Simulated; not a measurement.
Effect of the nuclear size on the mendelevium ion Md+, [Rn] 5f13 7s1. Calculated with a radial shooting solver on a logarithmic mesh with Libxc functionals: Dirac Kohn-Sham, exchange-only LDA, spin-unpolarised, spherical densities, finite nucleus; open shells are shared between the two j in proportion to 2j + 1; Fermi nuclear charge, rms radius 5.89 fm. The rms radius is varied about that value; shifts are against it.

rms radius (fm),total energy shift (eV),density at nucleus (e/bohr^3),1s1/2 shift (meV),2s1/2 shift (meV),5p1/2 shift (meV),6s1/2 shift (meV),6p1/2 shift (meV),7s1/2 shift (meV),7p1/2 (empty) shift (meV)
5.2675,-176,1.431e+07,-65900,-12300,-23.0,-44.0,-2.38,-3.46,0.494
5.3088,-164,1.423e+07,-61600,-11500,-21.5,-41.1,-2.23,-3.24,0.462
5.8921,0,1.322e+07,0.000,0.000,0.000,0.000,0.000,0.000,0.000
6.0748,52.5,1.294e+07,19700,3670,6.88,13.1,0.715,1.03,-0.147
6.9704,316,1.173e+07,119000,22100,41.7,79.0,4.34,6.22,-0.885

Slopes of the eigenvalues against <r^2> in GHz/fm^2, as finite differences over the two radii next to the reference (eigenvalue slopes, not the field-shift constants of lines): 1s1/2 2250000, 2s1/2 420000, 5p1/2 786, 6s1/2 1500, 6p1/2 81.5, 7s1/2 118, 7p1/2 (empty) -16.9.

Cost: 5 timed runs behind this took 0.21 to 0.23 s of wall time each (median 0.22 s), on one thread (processor not recorded).
